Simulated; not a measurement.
The numbers below are computed, except where a source is named.
Am53+, 42 electrons, occupied as [Kr] 4d6 (the NIST ground configuration). Code: a radial shooting solver on a logarithmic mesh with Libxc functionals. Model: scalar-relativistic Kohn-Sham, Slater X-alpha with alpha = 0.667, spin-polarised, spherical densities, point nucleus; open shells are filled with parallel spins first (spin-orbit coupling, left out, can overturn this in heavy ions).

Radial electron density D(r) = 4 pi r^2 rho(r):

| r (bohr) | D(r) (e/bohr) | spin D(r) |
|---|---|---|
| 0.0008493 | 21.55 | -0.000423 |
| 0.00108 | 29.10 | -0.000565 |
| 0.001373 | 38.83 | -0.000745 |
| 0.001745 | 51.01 | -0.000963 |
| 0.0022 | 65.17 | -0.00121 |
| 0.002797 | 81.94 | -0.00148 |
| 0.003556 | 99.86 | -0.00173 |
| 0.004521 | 117.1 | -0.00192 |
| 0.005701 | 130.4 | -0.00194 |
| 0.007247 | 138.0 | -0.00153 |
| 0.009213 | 137.4 | 0.000144 |
| 0.01171 | 130.1 | 0.00589 |
| 0.01477 | 122.5 | 0.0237 |
| 0.01878 | 123.9 | 0.0803 |
| 0.02387 | 141.4 | 0.243 |
| 0.03035 | 169.5 | 0.661 |
| 0.03827 | 187.3 | 1.55 |
| 0.04865 | 178.2 | 3.24 |
| 0.06185 | 152.5 | 5.58 |
| 0.07862 | 147.6 | 7.30 |
| 0.09915 | 168.0 | 6.27 |
| 0.126 | 164.3 | 2.11 |
| 0.1602 | 111.3 | 0.150 |
| 0.2037 | 70.81 | 6.78 |
| 0.2569 | 71.82 | 16.2 |
| 0.3266 | 60.17 | 16.1 |
| 0.4151 | 25.16 | 7.38 |
| 0.5278 | 4.475 | 1.46 |
| 0.6656 | 0.3230 | 0.120 |
| 0.8461 | 0.006407 | 0.00272 |

D(r) has 4 maxima, at r = 0.00804, 0.0402, 0.111, 0.267 bohr, and minima at 0.0164, 0.0720, 0.221 bohr, inside which lie 1.83, 10.82, 29.29 electrons.

The run behind this took 0.25 s of wall time on one thread (processor not recorded).
